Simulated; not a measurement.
Input (r2SCAN/def2-TZVPD):

Input:
```yaml
crystal:
  periodic: [false, false, false]
  atoms:
    - {symbol: C, position_ang: [-2.41258030, -0.01888964, -0.05731211]}
    - {symbol: C, position_ang: [-0.93801091, 0.30083308, -0.04676144]}
    - {symbol: C, position_ang: [-0.05226916, -0.70089223, 0.05439762]}
    - {symbol: Cl, position_ang: [1.73554293, 0.08710432, 0.03538939]}
    - {symbol: H, position_ang: [-2.90761299, 0.31745366, -0.98009618]}
    - {symbol: H, position_ang: [-2.95041684, 0.45692304, 0.77578377]}
    - {symbol: H, position_ang: [-2.55399749, -1.09976569, 0.02509439]}
    - {symbol: H, position_ang: [-0.67504020, 1.35830825, -0.12434605]}
basis:
  gaussian:
    orbitals: def2-TZVPD
hamiltonian:
  xc: {name: r2SCAN}
total_charge: -1
output: {forces: true}
```

Output:

```
Functional definition: r2SCAN
integrals: 0.10 GiB planned
1006 factors; their error is unknown
mean field: 0.81 GiB planned
mean field evaluation 1: about -15690.2990 eV, gradient 4.9e1 eV
mean field evaluation 2: about -15670.5392 eV, gradient 9.3e1 eV
mean field evaluation 4: about -15696.0935 eV, gradient 1.3e1 eV
mean field evaluation 8: about -15696.5099 eV, gradient 2.2e-1 eV
mean field evaluation 16: about -15696.4768 eV, gradient 6.6e-3 eV
mean field -15696.47675382 eV, -576.8348812488 hartree, gradient 7.9e-5 eV, S^2 0.000000; 0 other end points of the search recorded, 0 dependent functions left out
the calculation of the forces begins
reference -15696.47677097 eV, -576.8348818791 hartree; 20, 20 occupied and 173, 173 virtual orbitals, 1006 factors
Total energy: -15696.47677097 eV, -576.8348818791 hartree
Atom 0 at    -2.412580    -0.018890    -0.057312 Å, force     0.083505     0.004542     0.001675 eV/Å
Atom 1 at    -0.938011     0.300833    -0.046761 Å, force    -0.138882     0.024073    -0.005298 eV/Å
Atom 2 at    -0.052269    -0.700892     0.054398 Å, force     0.205454    -0.044633     0.008554 eV/Å
Atom 3 at     1.735543     0.087104     0.035389 Å, force    -0.166933    -0.064708     0.001070 eV/Å
Atom 4 at    -2.907613     0.317454    -0.980096 Å, force     0.002080     0.013228    -0.023461 eV/Å
Atom 5 at    -2.950417     0.456923     0.775784 Å, force     0.000992     0.016772     0.021153 eV/Å
Atom 6 at    -2.553997    -1.099766     0.025094 Å, force    -0.002060    -0.047206     0.003699 eV/Å
Atom 7 at    -0.675040     1.358308    -0.124346 Å, force     0.015844     0.097932    -0.007393 eV/Å
Dipole moment:    -0.515580     0.443740    -0.047815 e Å
```
